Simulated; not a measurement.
Family: M6O4(OH)4(carboxylate)12 resist clusters. All species are isolated molecules in the gas phase. Each species was relaxed from one start; no search for lower structures was made at this level. Multiplicities of some members were assumed. In the def2 sets, heavy atoms carry core potentials.

Calculation: PBE-D3(BJ)/def2-SVP run with an electronic-structure code. All candidates: neutral, multiplicity 1.

| Item | Value |
|---|---|
| LUMO | -3.90 eV |
| HOMO–LUMO gap | 3.95 eV |
| HOMO | -7.85 eV |

**Question.** Which member has these values?
(A) Hf6O4(OH)4(CF3CO2)12
(B) Hf6O4(OH)4(CH3CO2)12
(C) Hf6O4(OH)4(CH2=CHCO2)12
(D) Zr6O4(OH)4(CH2=CHCO2)12

**Answer.** A, Hf6O4(OH)4(CF3CO2)12. The others give Zr6O4(OH)4(CH2=CHCO2)12: -2.63 eV, 3.33 eV, -5.96 eV; Hf6O4(OH)4(CH2=CHCO2)12: -2.59 eV, 3.35 eV, -5.94 eV; Hf6O4(OH)4(CH3CO2)12: -1.73 eV, 4.18 eV, -5.90 eV
